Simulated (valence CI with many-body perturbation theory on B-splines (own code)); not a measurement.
Values are calculated unless marked as measured or tabulated.
## Basis-set convergence for Hs XLIV

Level of theory: relativistic CI+MBPT: five valence electrons over a frozen Dirac-Fock core [Kr] 4d10 4f14, radial functions for each j: 9 s, 9 p, 8 d, 6 f, 3 g, 1 h, with the one-electron correlation potential Σ1, the two-electron term Σ2, the three-electron term Σ3, Breit, model QED; selected CI, second order for the rest, scaled by the run's own slope (own B-spline code, finite nucleus).

The last digits are not significant, and no measured levels were compared; by estimate large intervals hold to a few tenths of a per cent, small ones and those within an open d or f shell to about a per cent. The list stops below the first excitations out of the core. The start configuration was taken from a lighter ion of the sequence.

The reference run has the lowest level (5s^2 5p1/2^2 5p3/2) J=3/2 and an ionisation energy of 1710.37 eV. Its largest variational space holds 20000 state functions.

Levels are named by their leading jj configuration (3d3/2^4 stands for four electrons in 3d with j = 3/2), which in mixed levels can hold well under half, so a name can repeat and another be missing.

Changed runs:
A. basis 6 s, 6 p, 5 d, 3 f, 1 g
B. basis 5 s, 5 p, 4 d, 2 f

Excitation energies of the reference run in cm⁻¹, and shifts in cm⁻¹:

```csv
Level,Reference,A,B
(5s^2 5p1/2^2 5d3/2) J=3/2,1261160,+80,+566
(5s^2 5p1/2^2 5d5/2) J=5/2,1596220,+116,+792
(5s^2 5p1/2 5p3/2^2) J=3/2,1639830,-245,-573
(5s^2 5p1/2 5p3/2^2) J=5/2,1673560,-118,-100
(5s^2 5p1/2 5p3/2^2) J=1/2,1719940,-32,+194
(5s 5p1/2^2 5p3/2^2) J=5/2,2474680,-260,-424
(5s 5p1/2^2 5p3/2^2) J=1/2,2574580,-77,+178
(5s 5p1/2^2 5p3/2^2) J=3/2,2581790,-95,+60
Ionisation energy (eV),1710.37,-0.06,-0.18
```

Run times: 3 timed runs behind this took 72 s to 1.8 min of wall time each, on one thread of Arm Neoverse V1. The hosts were shared, so the times are rough.
